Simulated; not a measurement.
Start from `BCC(N)(F)F` and change one atom or group to get `N[C](F)(F)[GeH3]`.

PBE0-D4/def2-TZVP geometries, multiplicity 1. Each molecule was computed in one conformer, which needn't be the lowest.

Scalar relativity is left out up to krypton.

```json
{"property": "HOMO–LUMO gap (PBE0/def2-TZVPP) / eV", "`BCC(N)(F)F`": "6.32"}
{"property": "LUMO energy (PBE/def2-TZVPP) / eV", "`BCC(N)(F)F`": "-2.60"}
{"property": "size of the dipole moment (ωB97M-V/def2-TZVPP) / D", "`BCC(N)(F)F`": "3.51"}
{"property": "HOMO–LUMO gap (PBE/def2-TZVPP) / eV", "`BCC(N)(F)F`": "3.75"}
{"property": "size of the dipole moment (B3LYP/def2-TZVPP) / D", "`BCC(N)(F)F`": "3.50"}
{"property": "HOMO energy (B3LYP/def2-TZVPP) / eV", "`BCC(N)(F)F`": "-7.64"}
```

(1) What does the change do to each property? (An estimate is asked.)

Results:

(1) Computed: 
```json
{"property": "HOMO–LUMO gap (PBE0/def2-TZVPP) / eV", "`N[C](F)(F)[GeH3]`": "7.96", "shift": "1.64"}
{"property": "LUMO energy (PBE/def2-TZVPP) / eV", "`N[C](F)(F)[GeH3]`": "-0.43", "shift": "2.17"}
{"property": "size of the dipole moment (ωB97M-V/def2-TZVPP) / D", "`N[C](F)(F)[GeH3]`": "2.92", "shift": "-0.59"}
{"property": "HOMO–LUMO gap (PBE/def2-TZVPP) / eV", "`N[C](F)(F)[GeH3]`": "5.81", "shift": "2.06"}
{"property": "size of the dipole moment (B3LYP/def2-TZVPP) / D", "`N[C](F)(F)[GeH3]`": "2.88", "shift": "-0.62"}
{"property": "HOMO energy (B3LYP/def2-TZVPP) / eV", "`N[C](F)(F)[GeH3]`": "-7.40", "shift": "0.24"}
```

With PBE0 the HOMO rises by 0.29 eV and the LUMO rises by 1.93 eV, so the gap widens by about 1.64 eV. PBE moves the HOMO by 0.11 eV and ωB97M-V by 0.42 eV. Dipoles are sizes alone; their direction can turn.

B3LYP here is the variant with VWN-RPA as its local correlation; programs differ in this.

Positive LUMOs are unbound, so they and the gaps depend on the basis.

Wall times of runs on species here (10 to 12 atoms): PBE0-D4/def2-TZVPP single point (2 runs), 2.7 to 2.9 s each; wB97M-V/def2-TZVPP single point (2 runs), 7.5 to 11 s each; PBE0-D4/def2-TZVP relaxation (2 runs), 26 to 39 s each. They ran on 4 threads of AMD EPYC 9R14 or Arm Neoverse V2. The hosts were shared, so the times are rough. The program was a development build.
